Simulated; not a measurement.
Results of a calculation; reference values are marked as such.
Q: Species: Mc. Configuration: [Rn] 5f14 6d10 7s2 7p3 (a chosen configuration; the ground configuration is not known). Level of theory: scalar-relativistic Kohn-Sham, r2SCAN, spin-polarised, spherical densities, finite nucleus; open shells are filled with parallel spins first (spin-orbit coupling, left out, can overturn this in heavy ions); meta-GGA in the generalised Kohn-Sham scheme; Fermi nuclear charge, rms radius 6.1 fm (estimated from 0.836 A^(1/3) + 0.57 fm) (a radial shooting solver on a logarithmic mesh with Libxc functionals). Some entries of the table are withheld. Estimate them.

orbital  occ.  eigenvalue (hartree)  r(max) (bohr)  <1/r> (bohr^-1)
1s up       1             -7609.175       0.004875            201.3
1s down     1             -7609.174       0.004875            201.3
2s up       1             -1572.313        0.03245            47.51
2s down     1             -1572.313        0.03245            47.51
2p up       3             -1156.862        0.03069            32.57
2p down     3             -1156.862        0.03069            32.57
3s up       1             -425.1769        0.09454            16.78
3s down     1             -425.1765        0.09454            16.78
3p up       3             -314.5845         0.1041            12.77
3p down     3             -314.5841         0.1041            12.77
3d up       5             -251.1068        0.08667            11.41
3d down     5             -251.1064        0.08667            11.41
4s up       1             -123.6696         0.2100            7.300
4s down     1             -123.6688         0.2100            7.300
4p up       3             -87.88609         0.2374            5.832
4p down     3             -87.88541         0.2374            5.832
4d up       5             -63.67034         0.2405            5.194
4d down     5             -63.66960         0.2405            5.194
4f up       7             -41.73787         0.2025            4.817
4f down     7             -41.73715         0.2025            4.817
5s up       1             -33.14231         0.4181            3.450
5s down     1             -33.14019         0.4181            3.449
5p up       3             -21.23985         0.4821            2.789
5p down     3             -21.23832         0.4821            2.789
5d up       5             -12.30547         0.5288            2.392
5d down     5             -12.30370         0.5288            2.392
6s up       1              -6.55998         0.8191            1.602
6s down     1              -6.55480         0.8191            1.601
5f up       7              -4.16576         0.5761            1.973
5f down     7              -4.16319         0.5761            1.973
6p up       3              -3.21591            (1)            1.225
6p down     3              -3.21467            (2)            1.225
6d up       5              -0.81733          1.252           0.8770
6d down     5              -0.80688          1.250           0.8881
7s up       1              -0.71569          1.827           0.6162
7s down     1              -0.66065          1.792           0.6431
7p up       3              -0.18879          2.653           0.3908

A: 
(1) 6p up r(max) (bohr): 0.9950
(2) 6p down r(max) (bohr): 0.9956

Time and hardware: the calculation behind this needed 0.22 s of wall time on one thread (processor not recorded).
